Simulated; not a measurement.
The numbers below are computed, except where a source is named.
Ce4+, 54 electrons, occupied as [Kr] 4d10 5s2 5p4 6p2 (not the ground configuration). Level of theory: scalar-relativistic Kohn-Sham, SCAN, spin-unpolarised, spherical densities, finite nucleus; meta-GGA in the generalised Kohn-Sham scheme; Fermi nuclear charge, rms radius 4.8771 fm (a radial shooting solver on a logarithmic mesh with Libxc functionals).

Normalised radial functions P(r) = r R(r), r in bohr:

r              4p       4d
0.002849   0.0111   0.0001
0.003831   0.0185   0.0002
0.005151   0.0307   0.0005
0.006925   0.0505   0.0011
0.009385   0.0830   0.0026
0.01262    0.1317   0.0058
0.01696    0.2026   0.0127
0.02281    0.2976   0.0270
0.03067    0.4097   0.0558
0.04156    0.5136   0.1121
0.05588    0.5454   0.2077
0.07512    0.4273   0.3538
0.101      0.0991   0.5383
0.1369    -0.3985   0.7035
0.184     -0.7770   0.7096
0.2474    -0.6828   0.4222
0.3327     0.0266  -0.1831
0.4473     0.9587  -0.8820
0.6061     1.4250  -1.2873
0.815      1.1333  -1.1536
1.096      0.5485  -0.6999
1.473      0.1565  -0.2807
1.981      0.0244  -0.0700
2.684      0.0015  -0.0084
3.609      0.0000  -0.0005
4.852      0.0000  0.0000
6.523      0.0000  0.0000
8.77       0.0000  0.0000

4p: eigenvalue -273.56 eV, 2 radial nodes at r = 0.108, 0.330 bohr, <r> = 0.671 bohr, 90 % of the charge inside 0.974 bohr. 4d: eigenvalue -169.65 eV, 1 radial node at r = 0.308 bohr, <r> = 0.735 bohr, 90 % of the charge inside 1.10 bohr.

Time and hardware: the calculation behind this needed 0.15 s (wall time) on one thread (processor not recorded).
